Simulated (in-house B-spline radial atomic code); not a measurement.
Ionisation energies along the 59-electron series, configuration 1s2 2s2 2p6 3s2 3p6 3d10 4s2 4p6 4d10 4f5/2(6) 4f7/2(7), as differences of self-consistent energies. Dirac energy differences include first-order Breit, QED and recoil terms. NIST's values go from ground level to ground level; the uncertainty of those that are theory runs from under 0.1 % in few-electron ions to several per cent in heavy many-electron ones. Computed with a B-spline radial code for spherical atoms: Dirac-Hartree-Fock, jj configuration that fills j = l - 1/2 first, finite nuclei.

For ions that NIST doesn't list, the configuration is carried over from the isoelectronic series.

A number in brackets counts the electrons of a j subshell.

| ion | configuration after | ionisation energy (eV) | IE/(q+1)² (eV) | -ε less Coulomb ΔSCF (eV) | Breit and QED recoil part (eV) |
| --- | --- | --- | --- | --- | --- |
| Mt50+ | [Kr] 4d10 4f5/2(6) 4f7/2(6) | 2820.7 | 1.0845 | 3.9989 | -0.87535 |
| Ds51+ | [Kr] 4d10 4f5/2(6) 4f7/2(6) | 2922.2 | 1.0807 | 3.9987 | -0.94352 |
| Rg52+ | [Kr] 4d10 4f5/2(6) 4f7/2(6) | 3025.4 | 1.077 | 3.9983 | -1.0145 |
| Cn53+ | [Kr] 4d10 4f5/2(6) 4f7/2(6) | 3130.3 | 1.0735 | 3.9977 | -1.0886 |
| Fl55+ | [Kr] 4d10 4f5/2(6) 4f7/2(6) | 3345.0 | 1.0666 | 3.9961 | -1.2459 |
| Mc56+ | [Kr] 4d10 4f5/2(6) 4f7/2(6) | ? | ? | ? | ? |
| Lv57+ | [Kr] 4d10 4f5/2(6) 4f7/2(6) | 3566.4 | 1.0602 | 3.9937 | -1.4161 |
| Ts58+ | [Kr] 4d10 4f5/2(6) 4f7/2(6) | ? | ? | ? | ? |
| Og59+ | [Kr] 4d10 4f5/2(6) 4f7/2(6) | 3794.4 | 1.054 | 3.9907 | -1.6002 |

Q: Fill in the row of Mc56+.

A: ionisation energy (eV): 3454.8; IE/(q+1)² (eV): 1.0634; -ε less Coulomb ΔSCF (eV): 3.995; Breit and QED recoil part (eV): -1.3293.

Q: Fill in the row of Ts58+.

A: ionisation energy (eV): 3679.6; IE/(q+1)² (eV): 1.057; -ε less Coulomb ΔSCF (eV): 3.9923; Breit and QED recoil part (eV): -1.5064.

Timing: 18 timed runs behind this took 0.51 to 0.87 s of wall time each (median 0.8 s), on one thread (processor not recorded).
